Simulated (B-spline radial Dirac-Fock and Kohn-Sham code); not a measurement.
# Binding energies of Cf¹¹⁺

System: the Cf¹¹⁺ ion, configuration 1s2 2s2 2p6 3s2 3p6 3d10 4s2 4p6 4d10 4f14 5s2 5p6 5d10 5f5 6s2 6p2; nuclear rms radius 5.8435 fm (A = 251).

Method: Dirac-Fock energy differences between relaxed states, corrected for Breit and QED terms. Computed with an atomic code on a B-spline grid. The model has no electron correlation. Energies are counted from the vacuum level.

All terms are in eV, carry their sign (relaxation lowers the binding energy) and add up to the binding energy; ⟨r⟩ is the mean radius of the orbital in the initial state.

```
subshell  −ε (Koopmans)  relaxation    Breit      QED  binding energy  ⟨r⟩ (bohr)
       K       136163.9     -106.24  -599.96  -321.64        135136.1       0.012
      L1        26414.9      -61.73   -77.08   -55.52         26220.6       0.051
      L2        25510.6      -68.08  -127.75    -6.16         25308.6       0.041
      L3        20239.4      -60.60   -64.55    -7.65         20106.6       0.052
      M1         7032.3      -33.41   -15.70   -13.02          6970.1       0.133
      M2         6619.2      -35.21   -26.36    -1.84          6555.8       0.125
      M3         5373.2      -31.11   -12.45    -2.10          5327.6       0.145
      M4         4733.1      -35.06   -11.37     0.86          4687.6       0.125
      M5         4491.8      -33.76    -7.55     0.28          4450.8       0.130
      N1         2042.2      -14.01    -3.78    -3.53          2020.8       0.288
      N2         1850.8      -14.27    -6.44    -0.41          1829.7       0.286
      N3         1511.5      -12.20    -2.61    -0.50          1496.2       0.323
      N4         1209.8      -12.61    -2.04     0.27          1195.4       0.317
      N5         1148.5      -12.02    -1.09     0.12          1135.6       0.328
      N6          750.6      -13.13    -0.18     0.26           737.5       0.312
      N7          734.0      -12.81     0.24     0.20           721.7       0.317
      O1          622.8       -4.24    -0.92    -0.92           616.7       0.591
      O2          542.0       -4.08    -1.53    -0.08           536.3       0.610
      O3          455.1       -3.19    -0.54    -0.10           451.2       0.683
      O4          332.7       -2.74    -0.32     0.08           329.7       0.740
      O5          319.1       -2.51    -0.12     0.05           316.6       0.765
    O6,7          184.6       -1.50     0.10     0.05           183.3       0.944
      P1          225.7       -0.63    -0.24    -0.25           224.6       1.184
    P2,3          184.6       -0.40    -0.22    -0.02           184.0       1.394
```

For the deepest level, K (1s), the Breit terms make up -0.444 % of the binding energy, QED -0.238 % and orbital relaxation -0.079 %.

Spin-orbit splittings: 2p 5202.0 eV, 3p 1228.3 eV, 3d 236.8 eV, 4p 333.5 eV, 4d 59.88 eV, 4f 15.88 eV, 5p 85.06 eV, 5d 13.12 eV.

Going to the tabulated ground configuration of the next ion removes an electron from O6,7 (5f), computed at 183.3 eV. NIST lists 201 ± 10 eV as the ionisation energy of this species (theoretical), +17.74 eV from the computed value. Where a p, d or f shell is open in either ion the computed value averages over both j values and all terms, while the table refers to the lowest levels; that difference holds spin-orbit splitting (largest in heavy or highly charged ions), term energies where several electrons share open shells, and correlation, and it can reach 10 % or more.
